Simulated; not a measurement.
`c1c[se]c(-c2ccc(-c3ccc(-c4ccc(-c5ccc(-c6ccc(-c7ccc(-c8ccc[se]8)[se]7)[se]6)[se]5)[se]4)[se]3)[se]2)c1`. The state is a triplet with charge 0. Geometry r2SCAN-D4/def2-SVP, that of the neutral singlet; atoms count from 1.

Cartesian coordinates in Å:
```
C -14.417 -3.419 0.385
C -14.903 -2.304 1.024
Se -13.542 -1.101 1.422
C -12.328 -2.315 0.639
C -10.914 -2.055 0.563
C -9.931 -2.865 0.009
C -8.613 -2.367 0.069
C -8.454 -1.126 0.674
C -7.260 -0.369 0.882
C -7.108 0.876 1.484
C -5.795 1.380 1.549
C -4.804 0.571 1.000
C -3.399 0.838 0.931
C -2.724 1.957 1.413
C -1.331 1.970 1.212
C -0.793 0.864 0.560
C 0.567 0.595 0.220
C 1.102 -0.513 -0.429
C 2.495 -0.500 -0.630
C 3.172 0.618 -0.155
C 4.570 0.910 -0.212
C 5.249 2.027 0.261
C 6.643 2.036 0.059
C 7.174 0.926 -0.588
C 8.535 0.651 -0.930
C 9.064 -0.459 -1.576
C 10.459 -0.451 -1.778
C 11.138 0.664 -1.307
C 12.542 0.956 -1.364
C 13.220 2.069 -0.891
C 14.625 2.069 -1.099
C 15.116 0.960 -1.742
Se 13.765 -0.248 -2.156
Se 9.920 1.867 -0.509
Se 5.791 -0.293 -1.009
Se 1.947 1.818 0.643
Se -2.175 -0.351 0.126
Se -5.575 -1.010 0.315
Se -10.135 -0.483 1.253
C -13.012 -3.429 0.174
H -15.067 -4.237 0.066
H -15.936 -2.082 1.290
H -10.170 -3.830 -0.445
H -7.760 -2.919 -0.336
H -7.966 1.426 1.883
H -5.564 2.348 1.999
H -3.248 2.773 1.915
H -0.699 2.797 1.548
H 0.470 -1.341 -0.762
H 3.023 -1.318 -1.130
H 4.725 2.848 0.760
H 7.278 2.863 0.390
H 8.429 -1.286 -1.907
H 10.983 -1.272 -2.276
H 12.697 2.890 -0.392
H 15.270 2.888 -0.773
H 16.152 0.745 -2.006
H -12.498 -4.257 -0.320
```

Single mean-field runs in def2-SVP are fitted with def2-universal-jkfit. At PBE0-D4/def2-SVP a singlet of charge 0 lies 1.36 eV below the triplet at the same geometry.

Q: Estimate the Mulliken populations of the heavy atoms from the PBE0/def2-SVP orbitals of the program.

A: 
| atom | charge (e) | spin (α − β) |
| --- | --- | --- |
| C1 | 0.00 | -0.05 |
| C2 | -0.16 | 0.10 |
| Se3 | 0.20 | 0.01 |
| C4 | -0.14 | -0.08 |
| C5 | -0.11 | 0.19 |
| C6 | -0.02 | -0.11 |
| C7 | -0.04 | 0.18 |
| C8 | -0.11 | -0.11 |
| C9 | -0.10 | 0.28 |
| C10 | -0.04 | -0.11 |
| C11 | -0.02 | 0.22 |
| C12 | -0.12 | -0.02 |
| C13 | -0.11 | 0.24 |
| C14 | -0.01 | 0.06 |
| C15 | -0.04 | 0.08 |
| C16 | -0.10 | 0.21 |
| C17 | -0.11 | 0.03 |
| C18 | -0.03 | 0.20 |
| C19 | -0.03 | -0.08 |
| C20 | -0.10 | 0.27 |
| C21 | -0.11 | -0.10 |
| C22 | -0.03 | 0.19 |
| C23 | -0.03 | -0.11 |
| C24 | -0.11 | 0.20 |
| C25 | -0.11 | -0.10 |
| C26 | -0.04 | 0.13 |
| C27 | -0.04 | -0.07 |
| C28 | -0.10 | 0.12 |
| C29 | -0.14 | -0.05 |
| C30 | -0.05 | 0.07 |
| C31 | 0.01 | -0.03 |
| C32 | -0.16 | 0.05 |
| Se33 | 0.21 | 0.01 |
| Se34 | 0.22 | 0.01 |
| Se35 | 0.21 | 0.02 |
| Se36 | 0.20 | 0.03 |
| Se37 | 0.19 | 0.03 |
| Se38 | 0.20 | 0.02 |
| Se39 | 0.21 | 0.02 |
| C40 | -0.03 | 0.11 |
Mulliken values and Mayer orders depend strongly on the basis.

Q: Where does the spin sit?

A: Summed by element: C 1.91, Se 0.14, H -0.05, of 2 unpaired in all. Largest on single atoms: C9 0.28, C20 0.27, C13 0.24.

Q: And the Mayer bond orders between bonded heavy atoms (over 0.3, the first 40 of 47)?

A: C1–C2 1.56 (1.37 Å); C1–C40 1.27 (1.42 Å); C2–Se3 1.16 (1.86 Å); Se3–C4 1.10 (1.89 Å); C4–C5 1.18 (1.44 Å); C4–C40 1.51 (1.39 Å); C5–C6 1.47 (1.39 Å); C5–Se39 1.09 (1.89 Å); C6–C7 1.33 (1.41 Å); C7–C8 1.41 (1.39 Å); C8–C9 1.28 (1.43 Å); C8–Se39 1.07 (1.89 Å); C9–C10 1.35 (1.39 Å); C9–Se38 1.06 (1.89 Å); C10–C11 1.41 (1.41 Å); C11–C12 1.33 (1.39 Å); C12–C13 1.35 (1.43 Å); C12–Se38 1.05 (1.89 Å); C13–C14 1.28 (1.39 Å); C13–Se37 1.04 (1.89 Å); C14–C15 1.49 (1.41 Å); C15–C16 1.26 (1.39 Å); C16–C17 1.40 (1.43 Å); C16–Se37 1.03 (1.89 Å); C17–C18 1.29 (1.39 Å); C17–Se36 1.04 (1.89 Å); C18–C19 1.44 (1.41 Å); C19–C20 1.33 (1.39 Å); C20–C21 1.30 (1.43 Å); C20–Se36 1.05 (1.89 Å); C21–C22 1.39 (1.39 Å); C21–Se35 1.06 (1.89 Å); C22–C23 1.36 (1.41 Å); C23–C24 1.42 (1.39 Å); C24–C25 1.24 (1.43 Å); C24–Se35 1.08 (1.89 Å); C25–C26 1.45 (1.39 Å); C25–Se34 1.08 (1.89 Å); C26–C27 1.31 (1.41 Å); C27–C28 1.48 (1.39 Å).
